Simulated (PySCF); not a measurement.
A survey of 33S NMR shifts

Method: GIAO PBE0/pcSseg-1 shieldings, GFN2-xTB geometry, in PySCF 2.14.0 with density-fitted response routines (non-relativistic Hamiltonian, a single conformation, no solvent, one averaged value for each set of equivalent atoms).

Shieldings were converted by a linear fit to measured shifts: 33S: δ = 158.28 − 0.937σ (rms 33.3 ppm, 20 shifts vs sulfate, solution or neat liquid). A few per cent of atoms miss by over 2 rms, more outside the fitted compound classes.

(1) Give the 33S shifts of `[PH3]=S`.

(2) Match the shifts 385, -19, -158, -402, -579, -703 ppm to `CSC[Si](O)(O)O`, `COC(=C=S)C(F)(F)F`, `[PH3]=S`, `CNc1ccsc1NC`, `C[S@@](=O)CO[SiH2]O`, `C[P@H](=S)CCC#N`.

Results:

(1) 
```
compound         environment  δ (ppm)
 [PH3]=S  sulfur bonded to P     -703
```

(2) 385: COC(=C=S)C(F)(F)F (thione sulfur); -19: C[S@@](=O)CO[SiH2]O (sulfoxide sulfur); -158: CNc1ccsc1NC (aromatic ring sulfur); -402: CSC[Si](O)(O)O (sulfide sulfur); -579: C[P@H](=S)CCC#N (sulfur bonded to P); -703: [PH3]=S (sulfur bonded to P).

Cost: 7 timed runs behind this (PBE0/pcSseg-1 NMR shielding; inputs of 5 to 19 atoms) took 2.6 to 92 s of wall time each (median 39 s), on one thread of various Arm Neoverse and Intel Xeon processors (where recorded). Some hosts were shared with other jobs.
